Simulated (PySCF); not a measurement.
SSi, charge +1, doublet, geometry from GFN2-xTB (a state made from the parent by changing its charge; the spin is typed, not shown lowest). Base run: CASSCF(5,5)/6-31G (PySCF).

Here is a job for PySCF.
```python
from pyscf import gto, scf, mcscf
import numpy

mol = gto.Mole()
mol.atom = '''
    Si   -0.000000   -0.000000   -1.090427
    S     0.000000    0.000000    0.954123
'''
mol.basis = '6-31g'
mol.charge = 1
mol.spin = 1
mol.verbose = 4
mol.build()

mf = scf.ROHF(mol)
mf.kernel()
mc = mcscf.CASSCF(mf, 5, 5)
mc.fix_spin_(ss=0.75)
mc.kernel()
occ = numpy.linalg.eigvalsh(mc.fcisolver.make_rdm1(mc.ci, mc.ncas, mc.nelecas))[::-1]
ss = mc.fcisolver.spin_square(mc.ci, mc.ncas, mc.nelecas)[0]
print('natural occupations', occ.round(4), ' <S^2>', round(ss, 4))
```

Variants of this job, named by their change:

| change | ΔE vs base (mEh) | natural occupations | <S^2> of the state |
|---|---|---|---|
| base | 0.000 | 1.95 1.93 1.00 0.07 0.05 | 0.75 |
| conv_tol = 1e-5 | 0.000 | 1.95 1.93 1.00 0.07 0.05 | 0.75 |
| solver = newton | 0.000 | 1.95 1.93 1.00 0.07 0.05 | 0.75 |
| orbitals = fixed (CASCI); correction = SC-NEVPT2 | -46.141 | 1.99 1.98 1.00 0.02 0.01 | 0.75 |
| active space = 5 electrons, 4 orbitals | 17.746 | 1.97 1.97 1.00 0.06 | 0.75 |
| correction = SC-NEVPT2 | … | 1.95 1.93 1.00 0.07 0.05 | 0.75 |
| fix_spin_ = off | 11.985 | 1.89 1.89 1.00 0.11 0.11 | 0.75 |
| active space = 7 electrons, 6 orbitals | -14.206 | 1.94 1.90 1.90 1.04 0.11 0.11 | 0.75 |
| active space = 3 electrons, 4 orbitals | 10.168 | 1.92 1.00 0.04 0.03 | 0.75 |
| active space = 3 electrons, 5 orbitals | … | … | 0.75 |
| orbitals = fixed (CASCI) | … | 1.99 1.98 1.00 0.02 0.01 | 0.75 |

### Question
Some entries are withheld; supply them.

### Answer

- correction = SC-NEVPT2, ΔE vs base (mEh): -58.155
- active space = 3 electrons, 5 orbitals, ΔE vs base (mEh): 6.435
- active space = 3 electrons, 5 orbitals, natural occupations: 1.91 1.00 0.04 0.03 0.01
- orbitals = fixed (CASCI), ΔE vs base (mEh): 31.273

Active orbitals are taken around the Fermi level unless the row says otherwise; CASSCF can end in different local minima, and two programs can end on different orbitals. State-averaged rows give the lowest state.

Open shells are given as the SCF converged; they aren't shown to be the lowest states, and a large step between rows can be another state.
